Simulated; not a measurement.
Isolated molecules relaxed with PBE0-D4/def2-TZVP; ΔE leaves out vibrations. CBS: MP2 limit from def2 TZ/QZ plus the TZ coupled-cluster correction, frozen cores. DFT in def2-TZVPP. For Ga, Se outer-core shells are correlated without core-valence functions, which leaves a few kJ/mol of doubt a bond. Scalar relativity is left out up to krypton. One conformer a species, not always the lowest.

Consider the formal exchange of groups at the Se–C bond: `[F][Ga]([F])[CH2][SeH]` + `O[SiH](O)O` → `O[Si](O)(O)[SeH]` + `[CH3][Ga]([F])[F]`.

```json
{"species": "`[F][Ga]([F])[CH2][SeH]`", "CAM-B3LYP energy (Eh)": "-4566.37731"}
{"species": "`O[SiH](O)O`", "CAM-B3LYP energy (Eh)": "-517.78970"}
{"species": "`O[Si](O)(O)[SeH]`", "CAM-B3LYP energy (Eh)": "-2919.50219"}
{"species": "`[CH3][Ga]([F])[F]`", "CAM-B3LYP energy (Eh)": "-2164.71088"}
```

Task: Work out ΔE.

Result: ΔE = (-2919.50219) + (-2164.71088) − (-4566.37731) − (-517.78970) = -0.04606 Eh = -28.9 kcal/mol. CCSD(T)/CBS gives -28.7 kcal/mol.

Largest T1 diagnostic among the species: 0.014.

From BLYP to BHLYP (50 % exact exchange), in def2-TZVPP and without D4, ΔE moves by −1.5 kcal/mol. At CCSD(T), def2-SVP lies +1.5 kcal/mol from the extrapolated value and def2-TZVPP +1.4 kcal/mol. Leaving LDA and LC-ωPBE aside and taking each functional with its dispersion term where it has one, the values, not all of them listed here, spread over 2.3 kcal/mol, from r2SCAN0-D4 to BLYP-D4. LDA lies −0.9 kcal/mol from PBE without D4.

Wall-clock times of runs on species here (7 to 9 atoms): BLYP-D4/def2-TZVPP single point (4 runs), 1.8 to 2.6 s each; PBE0-D4/def2-TZVPP single point (4 runs), 2.9 to 4.6 s each; PBE0-D4/def2-TZVP relaxation (4 runs), 21 s to 1.8 min each; CCSD(T)/def2-TZVPP single point (4 runs), 58 s to 5.2 min each. They ran on 2 to 4 threads of Arm Neoverse V1 or Arm Neoverse V2 (where recorded). Some hosts were shared with other jobs. The program was a development build.
